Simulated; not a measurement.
Neutral roentgenium, configuration [Rn] 5f14 6d10 7s1 (a chosen configuration; the ground configuration is not known).

All-electron calculation, scalar-relativistic Kohn-Sham, BLYP, spin-unpolarised, spherical densities, finite nucleus; Fermi nuclear charge, rms radius 6.05 fm (estimated from 0.836 A^(1/3) + 0.57 fm). Program: a radial shooting solver on a logarithmic mesh with Libxc functionals.

Energy parts (hartree):
part                        energy
total                  -45782.7777
kinetic                 60108.8957
electron-nucleus      -121590.8226
Hartree                 16371.6326
exchange-correlation     -672.4833

Orbitals (lengths in bohr, moments of r in powers of bohr; r(max) is where P^2 peaks):
orbital  occ.  eigenvalue (hartree)    r(max)
1s          2             -6890.252  0.005403
2s          2             -1396.111   0.03492
2p          6             -1056.002   0.03224
3s          2             -372.9453    0.1010
3p          6             -282.0853    0.1092
3d         10             -225.7745   0.09049
4s          2             -105.6876    0.2238
4p          6             -76.27852    0.2499
4d         10             -54.85054    0.2526
4f         14             -34.79974    0.2131
5s          2             -26.92820    0.4467
5p          6             -17.17073    0.5108
5d         10              -9.41251    0.5624
5f         14              -2.31294    0.6257
6s          2              -4.62223    0.8907
6p          6              -2.05850     1.084
6d         10              -0.22958     1.445
7s          1              -0.30350     2.158

The highest occupied level is 6d at -6.247 eV. The electron density at the nucleus is 3.698e+07 e/bohr^3 (large components only). The density falls to 0.001 e/bohr^3 at r = 4.38 bohr. Summed over all electrons, <r^2> = 78.76 bohr^2, which gives a Langevin (diamagnetic) susceptibility term of -62.4 x 10^-6 cm^3/mol.

Run time: the calculation behind this took 0.2 s of wall time on one thread (processor not recorded).
